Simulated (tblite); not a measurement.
A tight-binding relaxation on `C(C[SiH2][GeH2][GeH3])C=C`.

Computed with GFN2-xTB geometry optimisation, gas phase (tblite 0.8.0). Start geometry: from a force field or distance geometry. The command runs a driver script over a list of jobs; the input below is this job's line of settings and its coordinates in Å.

Command:
```bash
OMP_NUM_THREADS=1 python probes_run.py task.json out
```

Input:
```
{"job": {"kind": "relax", "xc": "GFN2-xTB", "basis": "xTB"}, "charge": 0, "multiplicity": 1}
C      3.359300     1.008500    -0.636100
C      2.310300     1.121400     0.193200
C      1.381000    -0.032400     0.447100
C      0.485200    -0.272500    -0.787400
Si    -0.712300    -1.689900    -0.459300
Ge    -2.116400    -1.146900     1.289700
Ge    -2.882200     1.101100     0.988200
H      3.543900     0.095500    -1.175500
H      4.027200     1.848600    -0.775700
H      2.164100     2.043300     0.752800
H      0.729000     0.222200     1.314800
H      1.949600    -0.946500     0.695400
H      1.104900    -0.545800    -1.647700
H     -0.095700     0.632500    -1.020400
H      0.030200    -2.906300    -0.145400
H     -1.522600    -1.902800    -1.663000
H     -3.313400    -2.119200     1.331600
H     -1.319700    -1.242100     2.621000
H     -3.809200     1.493400     2.177400
H     -3.658400     1.198100    -0.337100
H     -1.663900     2.056700     0.949900
```

Output:
```
step      E/eV     max force
  0    -577.89390    1.347
  1    -577.95379    1.207
  2    -578.02249    0.646
  3    -578.08515    0.334
  4    -578.10207    0.302
  5    -578.13132    0.300
  6    -578.14018    0.302
  7    -578.15378    0.195
  8    -578.16126    0.177
  9    -578.16794    0.154
... (152 lines left out)
162    -578.26066    0.018
163    -578.26073    0.014
164    -578.26079    0.015
165    -578.26083    0.015
166    -578.26086    0.010
167    -578.26089    0.011
168    -578.26092    0.013
169    -578.26095    0.013
170    -578.26097    0.011
171    -578.26099    0.009
```

«max force» is the largest atomic force in eV/Å.

Q: From which step on does the largest force stay under 0.1 eV/Å, and how much energy is left to gain from there?

A: From step 62 (0.088 eV/Å), 22.5 meV above the end.

Summary of the converged run: energy lowered by 8.5 kcal/mol over 171 steps; largest atomic force 0.009 eV/Å at the end.

Q: Where do the atoms end?

A: 0.542 Å rms from the input after alignment:
```
atom  x, y, z in Å
C1     3.4166    1.1882   -0.1678
C2     2.0973    1.1622   -0.1669
C3     1.2727   -0.0377    0.1700
C4     0.4151   -0.4737   -1.0201
Si5   -0.7482   -1.9094   -0.5626
Ge6   -2.0573   -1.1469    1.2397
Ge7   -2.6404    1.1673    1.2692
H8     3.9995    0.3211    0.0986
H9     3.9725    2.0726   -0.4283
H10    1.5325    2.0451   -0.4405
H11    0.6133    0.2129    1.0126
H12    1.9219   -0.8592    0.4800
H13    1.0687   -0.7467   -1.8497
H14   -0.1809    0.3797   -1.3570
H15    0.0369   -3.0907   -0.1880
H16   -1.5838   -2.2515   -1.7191
H17   -3.3578   -1.9080    1.3887
H18   -1.4280   -1.4378    2.5879
H19   -3.5825    1.5957    2.3564
H20   -3.3065    1.6298    0.0022
H21   -1.4706    2.1038    1.4082
```

Time: 2.9 s of wall time. Hardware: Arm Neoverse N1, one thread, no GPU, on a shared host.
Labels such as C1 count atoms from 1, the log's own numbers from 0.
